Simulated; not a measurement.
Reactions of `FC[SiH2][SnH2][F]`.

Calculated with an electronic-structure code (gas phase, PBE0-D4/def2-TZVP geometries, no zero-point term in ΔE). CBS: MP2 limit from def2 TZ/QZ plus the TZ coupled-cluster correction, frozen cores. This one scheme is used for every species. Functionals use def2-TZVPP. B3LYP here is the variant with VWN-RPA as its local correlation; programs differ in this. Elements past krypton have def2 core potentials. For Sn outer-core shells are correlated without core-valence functions, which leaves a few kJ/mol of doubt a bond. Each species was taken in one conformer, which may not be the lowest. Close contacts that the SMILES don't draw, and that count in the energies: Al···F 2.01 Å in `FC[SiH2][NH][AlH2]`.

| reaction | CCSD(T)/CBS(def2) (kJ/mol) |
| --- | --- |
| `FC[SiH2][SnH2][F]` + `[NH2][AlH2]` → `FC[SiH2][NH][AlH2]` + `[F][SnH3]` | -55 |
| `FC[SiH2][SnH2][F]` + H₂ → `FC[SiH3]` + `[F][SnH3]` | 9 |
| `FC[SiH2][SnH2][F]` + H₂ → `C[SiH2][SnH2][F]` + H–F | -146 |
| `FC[SiH2][SnH2][F]` + `BC` → `[CH3][SnH2][F]` + `B[SiH2]CF` | 58 |
| `FC[SiH2][SnH2][F]` → `[CH3][Sn]([F])([F])[SiH3]` | -196 |
| `FC[SiH2][SnH2][F]` + NH₃ → `N[SiH2]CF` + `[F][SnH3]` | -20 |
| `FC[SiH2][SnH2][F]` + ethylene → `C=[CH][SnH2][F]` + `FC[SiH3]` | 35 |
| `FC[SiH2][SnH2][F]` + silanol → `FC[SiH2]O[SiH3]` + `[F][SnH3]` | ? |
| `FC[SiH2][SnH2][F]` → `F[CH2][SnH2][F]` + `[SiH2]` | ? |
| `FC[SiH2][SnH2][F]` + CH₄ → `C[SiH2][SnH2][F]` + fluoromethane | ? |

Task: Fill in the missing values. (An estimate is asked.)

Result: Computed: `FC[SiH2][SnH2][F]` + silanol → `FC[SiH2]O[SiH3]` + `[F][SnH3]`: -84.4 kJ/mol; `FC[SiH2][SnH2][F]` → `F[CH2][SnH2][F]` + `[SiH2]`: +270.8 kJ/mol; `FC[SiH2][SnH2][F]` + CH₄ → `C[SiH2][SnH2][F]` + fluoromethane: -20.3 kJ/mol.

Largest T1 diagnostic: 0.014, for `[SiH2]`.

Wall times of runs on species here (2 to 12 atoms): PBE0-D4/def2-TZVPP single point (22 runs), 0.05 to 6 s each; PBE0-D4/def2-TZVP vibrational analysis (17 runs), 0.15 s to 2.2 min each. They ran on 2 to 4 threads of various AMD EPYC and Arm Neoverse processors (where recorded). Some hosts were shared, and the program was a development build.
